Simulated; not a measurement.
An input meant for Mg3N2 (charge 0, singlet; atoms displaced at random, 0.03 Å in each coordinate).

```yaml
crystal:
  periodic: [false, false, false]
  atoms:
    - {symbol: Mg, position_ang: [-2.716209, 0.450925, 0.383835]}
    - {symbol: Mg, position_ang: [2.202920, 1.400825, -1.569563]}
    - {symbol: Mg, position_ang: [-0.009781, -2.246233, 1.622068]}
    - {symbol: N, position_ang: [0.642105, -0.210650, 0.015284]}
    - {symbol: h, position_ang: [-0.195429, 0.531799, -0.370857]}
basis:
  gaussian: {orbitals: def2-mTZVP}
hamiltonian: {xc: {name: PBE}, dispersion: d3bjatm, pseudopotentials: {relativity: none}}
scf: {omitted_lower_state_checks: [starts]}
output: {forces: true}
```

```sh
$ dft run in.yaml --threads 4 --pin off --events-out ev --progress --plain --max-ram 3916MiB
```

It prints (some lines left out):

```
Error: YAML parse error: error: line 8 column 16: `h` is not an element symbol (H … Og, case-exact)
 6 |     - {symbol: Mg, position_ang: [-0.009781, -2.246233, 1.622068]}
 7 |     - {symbol: N, position_ang: [0.642105, -0.210650, 0.015284]}
 8 |     - {symbol: h, position_ang: [-0.195429, 0.531799, -0.370857]}
 9 | basis:
10 |   gaussian: {orbitals: def2-mTZVP}
```

What is wrong with this run?

An element symbol is wrong. The program refused the input.

The calculation behind this (5 atoms in its input) lasted 0.05 s of wall time on 4 threads of Arm Neoverse V1. The host was shared with other jobs. The program was a development build.
